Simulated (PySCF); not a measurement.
# A series of derivatives of [SiH3]N[SiH2]S

Parent skeleton `[SiH3:1][NH:2][SiH2:3][SH:4]`; one hydrogen on atom 4 is replaced by X. Hydrogens on one atom are averaged.

- geometry from GFN2-xTB
- NMR shieldings at PBE0/pcSseg-1/GIAO
- program: PySCF 2.14.0 with density-fitted response routines
- one averaged value for each set of equivalent atoms, non-relativistic Hamiltonian, a single conformation, no solvent

Shifts are taken against calculated references (same method and geometry level): 29Si and 1H against TMS; 15N against NH3; 33S against CS2.

Parent (X = H): Si1 -58.9, N2 14.8, Si3 -25.3, S4 -217.5, H(Si1) 4.72, H(Si3) 5.25 ppm. Effects are Δδ = δ(X) − δ(H), positive for deshielding.

(1) Order these by the shift of N2, most shielded first.
A. X = iPr
B. X = vinyl
C. X = Ph

(2) Order these by the shift of H(Si3), most shielded first.
A. X = C2H5
B. X = vinyl
C. X = iPr

(3) Order these by the shift of S4, most shielded first.
A. X = nPr
B. X = iPr
C. X = Ph
D. X = C2H5
E. X = tBu
F. X = CH3

## Answers

(1) A (-23.6 ppm), C (-20.9 ppm), B (-10.9 ppm).

(2) B (+0.07 ppm), A (+0.19 ppm), C (+0.34 ppm).

(3) F (-0.4 ppm), A (+67.0 ppm), D (+70.5 ppm), B (+132.0 ppm), C (+134.3 ppm), E (+171.0 ppm).

Experimental scales use liquid or dissolved standards, which lie at an offset from isolated NH3 (liquid NH3: subtract about 20 ppm).

Cost: 9 timed runs behind this (PBE0/pcSseg-1 NMR shielding; inputs of 11 to 23 atoms) took 15 s to 1.8 min of wall time each (median 40 s), on one thread of Arm Neoverse N1 or Arm Neoverse V1. The hosts were shared with other jobs, which can slow a run.
